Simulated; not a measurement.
```yaml
crystal:
  periodic: [false, false, false]
  atoms:
    - {symbol: F, position_ang: [-1.731741, -1.844925, 0.245478]}
    - {symbol: B, position_ang: [-1.108651, -0.713059, -0.013202]}
    - {symbol: O, position_ang: [0.178276, -0.608961, 0.388337]}
    - {symbol: C, position_ang: [0.917943, 0.526141, 0.096426]}
    - {symbol: F, position_ang: [1.602208, 0.328760, -1.067654]}
    - {symbol: H, position_ang: [-1.684871, 0.178297, -0.564754]}
    - {symbol: H, position_ang: [0.274881, 1.402030, -0.037670]}
    - {symbol: H, position_ang: [1.644155, 0.674515, 0.897240]}
basis:
  gaussian: {orbitals: def2-TZVPD, fitting: {mean_field: cc-pVTZ-jkfit}}
hamiltonian: {xc: {name: PBE}}
accuracy: high
output: {forces: true}
```

```sh
$ dft run in.yaml --threads 2 --pin off --events-out ev --progress --plain --max-ram 4352MiB
```

It prints (some lines left out):

```
Functional definition: PBE
485 factors; integrals over basis functions are off by at most 8.3e-1 eV
mean field evaluation 1: about -9233.9649 eV, gradient 5.9e1 eV
mean field evaluation 2: about -9217.8950 eV, gradient 1.1e2 eV
mean field evaluation 4: about -9239.5881 eV, gradient 8.1e0 eV
mean field evaluation 8: about -9239.6773 eV, gradient 2.3e-1 eV
mean field evaluation 16: about -9239.6774 eV, gradient 1.4e-5 eV
mean field -9239.67742121 eV, -339.5518823512 hartree, gradient 7.5e-8 eV, S^2 0.000000; 0 other end points of the search recorded, 0 dependent functions left out
reference -9239.67742615 eV, -339.5518825328 hartree; 20, 20 occupied and 201, 201 virtual orbitals, 485 factors
Total energy: -9239.67742615 eV, -339.5518825328 hartree
Atom 0 at    -1.731741    -1.844925     0.245478 Å, force    -0.320575    -0.559571     0.121916 eV/Å
Atom 1 at    -1.108651    -0.713059    -0.013202 Å, force    -0.164165     0.358549    -0.193006 eV/Å
Atom 2 at     0.178276    -0.608961     0.388337 Å, force     0.171565    -0.468104     0.311539 eV/Å
Atom 3 at     0.917943     0.526141     0.096426 Å, force    -0.060621     0.335130     0.318829 eV/Å
Atom 4 at     1.602208     0.328760    -1.067654 Å, force     0.433827    -0.091911    -0.687766 eV/Å
Atom 5 at    -1.684871     0.178297    -0.564754 Å, force    -0.081589     0.125353    -0.076487 eV/Å
Atom 6 at     0.274881     1.402030    -0.037670 Å, force    -0.170881     0.249018    -0.022832 eV/Å
Atom 7 at     1.644155     0.674515     0.897240 Å, force     0.192439     0.051536     0.227806 eV/Å
Dipole moment:    -0.002846     0.394712     0.169277 e Å
```

Run time 9 s (2 threads of an Arm Neoverse N1 on a shared host); peak host memory 0.37 GiB.
